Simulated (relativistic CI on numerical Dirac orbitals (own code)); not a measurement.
# Sensitivity of the levels of Es7+ to α and to the nuclear radius

Method of calculation: Dirac-Coulomb-Breit CI, KLI orbitals optimised for each configuration, derivatives by finite differences, unscaled Slater integrals, QED left out (own radial code, finite nucleus).

Configuration list (outside the closed core [Rn]): 5f⁶, 5f⁵7s, 5f⁴7s². Levels of other configurations are missing.

With x = (α/α₀)² − 1 an excitation energy changes as ω = ω₀ + qx; K = 2q/ω₀ is the relative enhancement. Terms are leading LS components, so labels can repeat. The field-shift factor is F = δν/δ⟨r²⟩ for the transition from the lowest level.

Lowest level 5f⁶ ⁵D0.

```tsv
Level	ω₀ (cm⁻¹)	q (cm⁻¹)	K	F (GHz/fm²)
5f⁶ ⁷F1	6227.3	11980	3.85	4.22
5f⁶ ⁷F2	11728.9	19570	3.34	7.11
5f⁶ ⁷F3	16206.1	23840	2.94	8.92
5f⁶ ⁷F4	19881.6	26210	2.64	10.1
5f⁶ ⁷F5	22718.9	26700	2.35	10.6
5f⁶ ⁷F0	23326.5	17370	1.49	8.22
5f⁶ ⁷F6	23918.2	21810	1.82	9.44
5f⁶ ⁵D1	32165.4	23110	1.44	11.1
5f⁶ ⁵L6	33611.0	13910	0.828	8.72
5f⁶ ⁵G2	39277.6	12570	0.64	9.17
5f⁶ ⁵D2	40144.4	26050	1.3	13
5f⁶ ⁵H3	41010.7	14550	0.71	9.93
5f⁶ ⁵L7	41678.6	20200	0.97	11.6
5f⁶ ⁵H5	42145.7	18680	0.887	11.2
5f⁶ ⁵H4	43032.9	18030	0.838	11.2
5f⁶ ⁵L6	44385.4	26090	1.18	13.6
5f⁶ ⁵D3	46382.4	24360	1.05	13.4
5f⁶ ⁵L8	46595.2	24210	1.04	13.4
5f⁶ ⁵L10	48187.3	21500	0.892	12.9
5f⁶ ⁵G4	48779.7	19040	0.781	12.3
5f⁶ ⁵L9	49583.8	26500	1.07	14.5
5f⁶ ⁵G2	50481.6	19670	0.779	12.7
5f⁶ ⁵G5	50540.9	15730	0.622	11.6
```

At this charge configurations can still be misplaced by up to about 7 % of their energy. Terms inside the open d or f shell come out 10 to 20 % too wide with unscaled integrals. Levels and lines within the n = 5 or 6 shells can be off by up to 10 % or somewhat more, and those that change n by about 2 %, since core polarisation is missing.
